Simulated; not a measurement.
**Energy profile**

The step: CH₆F₂OSi₂ ([CH3][Si]([F])([F])[O][SiH3]) + H₂O + NH₃ → CH₅F₂NSi ([CH3][Si]([NH2])([F])[F]) + SiH₄O ([OH][SiH3]) + H₂O; bonds formed: O2–H9, H7–O10; dative contacts that become bonds: Si1–N8; bonds broken: Si1–O2, H7–N8, H9–O10 (atoms numbered as in the saddle structure below).

```
19
angstrom
Si 0.3808 0.7689 0.8563
O 0.0284 -0.8584 -0.1742
Si 0.8269 -2.3032 -0.0751
F 1.1207 -0.2244 1.8886
F 0.5214 2.0889 1.8290
C 1.2734 1.4523 -0.6253
H -1.8966 0.4679 -0.2749
N -1.4363 0.8504 0.9174
H -0.9205 -0.6732 -0.8594
O -1.9900 -0.2176 -1.2239
H 0.4813 -3.0346 1.1682
H 0.4001 -3.1117 -1.2479
H 2.2922 -2.0808 -0.1381
H 0.6256 1.4645 -1.5057
H 1.6401 2.4621 -0.4425
H 2.1202 0.8069 -0.8732
H -1.7368 1.7415 1.2950
H -1.8015 0.1279 1.5323
H -1.9293 0.2727 -2.0467
```

Electronic energies by CCSD(T) at an estimated basis limit (MP2 extrapolated from triple and quadruple zeta, plus CCSD(T) − MP2 in triple zeta), on PBE0-D4/def2-TZVP structures; CH11F2NO2Si2, closed shell; no counterpoise correction. Program: an electronic-structure code. Basis: def2-TZVPP and def2-QZVPP. Cores are frozen in the correlated methods. Extrapolation: Hartree–Fock as exp(−7.88 √X), correlation as X^−2.97.

Q: Give the profile in kcal/mol, counted from the separated reactants. (An estimate is asked for; the value comes from the calculation.)

A: By the calculation:
```json
{"point": "separated: CH6F2OSi2 (linked as [CH3][Si]([F])([F])[O][SiH3]; Si1, O2, Si3, F4, F5, C6, H11, H12, H13, H14, H15, H16; singlet) + NH3 (H7, N8, H17, H18; singlet) + H2O (H9, O10, H19; singlet)", "kcal/mol": "0.00"}
{"point": "start structure", "kcal/mol": "-9.90"}
{"point": "saddle", "kcal/mol": "18.89"}
{"point": "end structure", "kcal/mol": "1.23"}
{"point": "separated: CH5F2NSi (linked as [CH3][Si]([NH2])([F])[F]; Si1, F4, F5, C6, N8, H14, H15, H16, H17, H18; singlet) + SiH4O (linked as [OH][SiH3]; O2, Si3, H9, H11, H12, H13; singlet) + H2O (H7, O10, H19; singlet)", "kcal/mol": "16.61"}
```

T1 diagnostic: at most 0.012.

For scale, one of the runs: CCSD(T)/def2-TZVPP, 424 basis functions, launched by `dft run in.yaml --threads 4 --pin off --events-out ev --progress --plain --max-ram 46080MiB --backend cuda --devices 0, --max-vram 37GiB`. Hardware: 4 CPU threads of an AMD EPYC 7R13 and a share of one NVIDIA H100, shared host. Wall time 30 s; peak host memory 0.93 GiB.
